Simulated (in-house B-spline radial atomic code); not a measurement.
Ionisation energies along the 38-electron series, configuration [Kr] 4d2, as differences of self-consistent energies. NIST's values go from ground level to ground level; the uncertainty of those that are theory runs from under 0.1 % in few-electron ions to several per cent in heavy many-electron ones. Computed with a B-spline radial code for spherical atoms: non-relativistic Hartree-Fock, average of the configuration, point nuclei.

For ions that NIST doesn't list, the configuration is carried over from the isoelectronic series.

This level leaves out relativity, spin-orbit splitting included, which matters for heavy ions.

```csv
ion,configuration after,ionisation energy (eV),IE/(q+1)² (eV),-ε less Coulomb ΔSCF (eV),tabulated value (eV),computed minus tabulated (eV)
Np55+,[Kr] 4d1,3279.2,1.0457,0.96263,3338,-59
Pu56+,[Kr] 4d1,3387.2,1.0425,0.96498,3449,-62
Am57+,[Kr] 4d1,?,?,?,?,?
Cm58+,[Kr] 4d1,3608.4,1.0366,0.96951,3679,-71
Bk59+,[Kr] 4d1,3721.5,1.0338,0.9717,3797,-75
Cf60+,[Kr] 4d1,3836.3,1.031,0.97384,3915,-79
Es61+,[Kr] 4d1,3952.9,1.0283,0.97592,4038,-85
Fm62+,[Kr] 4d1,?,?,?,?,?
Md63+,[Kr] 4d1,4191.1,1.0232,0.97996,4286,-95
No64+,[Kr] 4d1,4312.7,1.0208,0.98191,4413,-100
Lr65+,[Kr] 4d1,4436.1,1.0184,0.98381,4540,-104
Rf66+,[Kr] 4d1,4561.1,1.0161,0.98568,4670,-109
Db67+,[Kr] 4d1,?,?,?,?,?
Sg68+,[Kr] 4d1,4816.4,1.0116,0.9893,4940,-124
Bh69+,[Kr] 4d1,4946.6,1.0095,0.99105,5080,-133
Hs70+,[Kr] 4d1,5078.4,1.0074,0.99276,5220,-142
Mt71+,[Kr] 4d1,5212.0,1.0054,0.99444,5360,-148
Ds72+,[Kr] 4d1,5347.3,1.0034,0.99609,5500,-153
Rg73+,[Kr] 4d1,5484.3,1.0015,0.9977,-,-
Cn74+,[Kr] 4d1,5623.0,0.99964,0.99928,-,-
Fl76+,[Kr] 4d1,5905.5,0.99604,1.0024,-,-
Mc77+,[Kr] 4d1,6049.3,0.9943,1.0038,-,-
Lv78+,[Kr] 4d1,6194.8,0.9926,1.0053,-,-
Ts79+,[Kr] 4d1,6342.0,0.99094,1.0067,-,-
Og80+,[Kr] 4d1,6490.9,0.98932,1.0081,-,-
```

Task: Fill in the row of Am57+.

Result: ionisation energy (eV): 3497.0; IE/(q+1)² (eV): 1.0395; -ε less Coulomb ΔSCF (eV): 0.96727; tabulated value (eV): 3563; computed minus tabulated (eV): -66.

Task: Fill in the row of Fm62+.

Result: ionisation energy (eV): 4071.1; IE/(q+1)² (eV): 1.0257; -ε less Coulomb ΔSCF (eV): 0.97796; tabulated value (eV): 4160; computed minus tabulated (eV): -89.

Task: Fill in the row of Db67+.

Result: ionisation energy (eV): 4687.9; IE/(q+1)² (eV): 1.0138; -ε less Coulomb ΔSCF (eV): 0.98751; tabulated value (eV): 4810; computed minus tabulated (eV): -122.

Run times: 50 timed runs behind this took 0.04 to 0.15 s of wall time each (median 0.06 s), on one thread (processor not recorded).
